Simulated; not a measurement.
Reactions of C2H9FSi2 (`CC(F)[SiH2][SiH3]`).

Program: an electronic-structure code. Geometries: PBE0-D4/def2-TZVP. ΔE: electronic, gas phase. CCSD(T)/CBS is the MP2 limit (def2-TZVPP, def2-QZVPP) plus CCSD(T) − MP2 in def2-TZVPP, frozen cores. This one scheme is used for every species. Functionals use def2-TZVPP. B3LYP here is the variant with VWN-RPA as its local correlation; programs differ in this. def2 core potentials past Kr. For Sn outer-core shells are correlated without core-valence functions, which leaves a few kJ/mol of doubt a bond. Each species was taken in one conformer, which may not be the lowest.

| reaction | r2SCAN-D4 (kJ/mol) | B2PLYP (kJ/mol) | HF/CBS(def2) (kJ/mol) | B3LYP-D4 (kJ/mol) |
| --- | --- | --- | --- | --- |
| `CC(F)[SiH2][SiH3]` + `OBCl` → `[SiH3][SiH2]OBCl` + `CCF` | -96 | -103 | -125 | -100 |
| `CC(F)[SiH2][SiH3]` + `[CH3][SnH2][CH3]` → `[CH3][SnH]([CH3])[CH3]` + `FC[SiH2][SiH3]` | -9 | -13 | -8 | -11 |
| `CC(F)[SiH2][SiH3]` + NH₃ → `CC(F)[SiH2]N` + SiH₄ | -41 | -51 | -67 | -46 |
| `CC(F)[SiH2][SiH3]` + H₂ → `CC(F)[SiH3]` + SiH₄ | -11 | -26 | -51 | -18 |
| `CC(F)[SiH2][SiH3]` + H₂ → `CC[SiH2][SiH3]` + H–F | -99 | -107 | -111 | -100 |
| `CC(F)[SiH2][SiH3]` + H₂S → `[SiH3][SiH2]S` + `CCF` | -80 | -81 | -89 | -77 |
| `CC(F)[SiH2][SiH3]` → `CC(F)[SiH3]` + `[SiH2]` | 263 | 232 | 211 | 236 |
| `CC(F)[SiH2][SiH3]` → `CC[SiH](F)[SiH3]` | -215 | -219 | -225 | -213 |

(1) Give the CCSD(T)/CBS values in the same order. (Best estimate.)

Largest T1 diagnostic: 0.014, for `[SiH2]`.

Answers

(1) The program gave: -99, -17, -45, -17, -115, -79, 239, -222 kJ/mol.

Wall-clock times of runs on species here (2 to 14 atoms): PBE0-D4/def2-TZVPP single point (18 runs), 0.05 to 4.7 s each; r2SCAN-D4/def2-TZVPP single point (18 runs), 0.2 to 7.5 s each; MP2/def2-QZVPP single point (11 runs), 7.5 to 36 s each; PBE0-D4/def2-TZVP vibrational analysis (14 runs), 0.15 s to 4.4 min each. They ran on 2 to 4 threads of various AMD EPYC, Arm Neoverse and Intel Xeon processors (where recorded). Some hosts were shared, and the program was a development build.
